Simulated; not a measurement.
A set of 12 reactions (ligand exchange), with CCSD(T)/CBS values in kJ/mol:

```
                                                                          reaction      ΔE
                                   `C[O][GeH2][OH]` + H₂S → `C[O][GeH2][SH]` + H₂O   -23.9
`[AlH2][NH]C#C[SiH3]` + `[SiH3]N[SiH3]` → `[AlH2][N]([SiH3])[SiH3]` + `NC#C[SiH3]`     1.9
                          `[OH][InH][Br]` + `O[SiH3]` → `[SiH3][O][InH][Br]` + H₂O   -27.0
                                        `[CH3][Mg][F]` + H₂S → `[F][Mg][SH]` + CH₄  -143.7
                                     `C=C[SiH2]CN` + CH₃NH₂ → `CN[SiH2]CN` + `C=C`   -52.9
                    `O[SiH2][Se][SiH3]` + `C[SeH]` → `C[Se][Se][SiH3]` + `O[SiH3]`    58.6
                                          `C[Se]B1CO1` + H₂S → `SB1CO1` + `C[SeH]`     0.7
                     `C#CN(C)[SiH2]F` + `CO[SiH2]S` → `CO[SiH2]S[SiH2]F` + `C#CNC`     0.0
             `[SiH3][GeH2][Cl]` + `BN[SiH2]F` → `BN([SiH3])[SiH2]F` + `[Cl][GeH3]`   -20.9
                           `[GeH3][I]` + `C[NH][InH2]` → `C[N]([GeH3])[InH2]` + HI    69.3
                                      `NBF` + `[SiH3][SeH]` → `NB[Se][SiH3]` + H–F    69.0
                          `N[Si](F)(F)[SiH3]` + CH₃OH → `CO[Si](N)(F)[SiH3]` + H–F    36.0
```

Gas-phase electronic energies from the program, PBE0-D4/def2-TZVP geometries. CBS: MP2 limit from def2 TZ/QZ plus the TZ coupled-cluster correction, frozen cores. This one scheme is used for every species. Functionals use def2-TZVPP. Elements past krypton have def2 core potentials. For Br, Ge, I, In, Mg, Se outer-core shells are correlated without core-valence functions, which leaves a few kJ/mol of doubt a bond. Scalar relativity is left out up to krypton. One conformer a species, not always the lowest.

Task: Give the mean, mean absolute and largest difference (level minus CCSD(T)/CBS, kJ/mol) for: PBE-D4, r2SCAN-D4, ωB97X-V, ωB97M-V, PBE, r2SCAN, PBE0, HF/def2-TZVPP, MP2/def2-TZVPP, CCSD/def2-TZVPP, HF/def2-QZVPP, HF/CBS(def2), MP2/CBS(def2), CCSD/CBS(def2). (Estimate.)

Result: Computed: 
```tsv
level	mean	mean absolute	largest
PBE-D4	1.9	6.7	17.5
r2SCAN-D4	2.0	5.3	10.1
ωB97X-V	2.2	4.2	13.1
ωB97M-V	1.9	3.9	12.8
PBE	5.1	8.6	20.9
r2SCAN	2.9	6.1	12.0
PBE0	4.0	7.0	17.5
HF/def2-TZVPP	6.0	12.8	39.5
MP2/def2-TZVPP	-1.0	2.4	-6.6
CCSD/def2-TZVPP	2.0	3.2	10.4
HF/def2-QZVPP	6.0	13.4	40.4
HF/CBS(def2)	6.0	13.5	40.5
MP2/CBS(def2)	-1.8	2.6	-8.0
CCSD/CBS(def2)	1.2	1.9	5.6
```

The largest T1 diagnostic in the set is 0.016, for `C[NH][InH2]` (customary mark 0.02).

CCSD(T)/CBS is a level of theory with its own doubt, and the functionals carry their triple-zeta basis error, so these figures describe this set and don't rank the functionals.

Wall times of runs on species here (2 to 15 atoms): PBE-D4/def2-TZVPP single point (42 runs), 0.2 to 5.5 s each on 2 to 4 threads, plus one NVIDIA H100 GPU for 3 of the runs; B97M-V/def2-TZVPP single point (33 runs), 0.45 to 20 s each on 2 to 4 threads, plus one NVIDIA H100 GPU for one of the runs; CCSD(T)/def2-TZVPP single point (42 runs), 0.25 s to 20 min each on 2 to 4 threads, plus one NVIDIA H100 GPU for 6 of the runs; PBE0-D4/def2-TZVP vibrational analysis (33 runs), 0.8 s to 6.5 min each on 2 to 4 threads, plus one NVIDIA H100 GPU for 2 of the runs. They ran on various AMD EPYC, Arm Neoverse and Intel Xeon processors (where recorded). Some hosts and some GPUs were shared, so the times are rough. The program was a development build.
